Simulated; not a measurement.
Ds, configuration [Rn] 5f14 6d9 7s1 (a chosen configuration; the ground configuration is not known). Calculated with a radial shooting solver on a logarithmic mesh with Libxc functionals: non-relativistic Kohn-Sham, PBE, spin-polarised, spherical densities, point nucleus; open shells are filled with parallel spins first (spin-orbit coupling, left out, can overturn this in heavy ions); relativity is left out, which matters for an element this heavy.

Local quantities along the radius. ELF = 1/(1 + alpha^2) is the electron localisation function; alpha = (tau - tau_W)/tau_unif compares the Pauli kinetic energy density with that of the uniform gas (summed over spins).

```
   r/bohr * ELF (the largest magnitude, 0.999, reaches the edge; | marks zero)
 0.001028 |                                                      *
 0.001206 |                                                      *
 0.001427 |                                                      *
 0.001675 |                                                      *
 0.001965 |                                                      *
 0.002306 |                                                      *
 0.002728 |                                                      *
 0.003201 |                                                      *
 0.003757 |                                                      *
 0.004409 |                                                      *
 0.005215 |                                                      *
  0.00612 |                                                     *
 0.007182 |                                                    *
 0.008428 |                                                   *
  0.00997 |                                               *
   0.0117 |                                         *
  0.01373 |                               *
  0.01611 |                      *
  0.01891 |                  *
  0.02237 |                   *
  0.02625 |                         *
   0.0308 |                                *
  0.03614 |                                     *
  0.04276 |                                     *
  0.05018 |                                *
  0.05888 |                        *
   0.0691 |                     *
  0.08174 |                         *
  0.09592 |                                *
   0.1126 |                                   *
   0.1321 |                              *
   0.1563 |                     *
   0.1834 |                     *
   0.2152 |                               *
   0.2525 |                                      *
   0.2987 |                                  *
   0.3506 |                   *
   0.4114 |             *
   0.4828 |                            *
   0.5665 |                                      *
   0.6702 |                                   *
   0.7865 |                         *
   0.9229 |                  *
    1.083 |                      *
    1.281 |                                *
    1.503 |                                   *
    1.764 |                               *
     2.07 |                       *
    2.449 |                *
    2.874 |            *
    3.373 |           *
    3.958 |           *
    4.682 |             *
    5.495 |               *
    6.448 |                  *
    7.567 |                   *
    8.951 |                 *
     10.5 |            *
    12.33 |      *
```

On this mesh the ELF has minima near r = 0.019, 0.069, 0.16, 0.41, 0.92, 3.4 bohr, which separate the shells, and maxima near 0.036 (0.69), 0.11 (0.65), 0.25 (0.70), 0.57 (0.71), 1.5 (0.66), 7.6 (0.36).

Run time: the run behind this needed 0.31 s on one thread (processor not recorded).
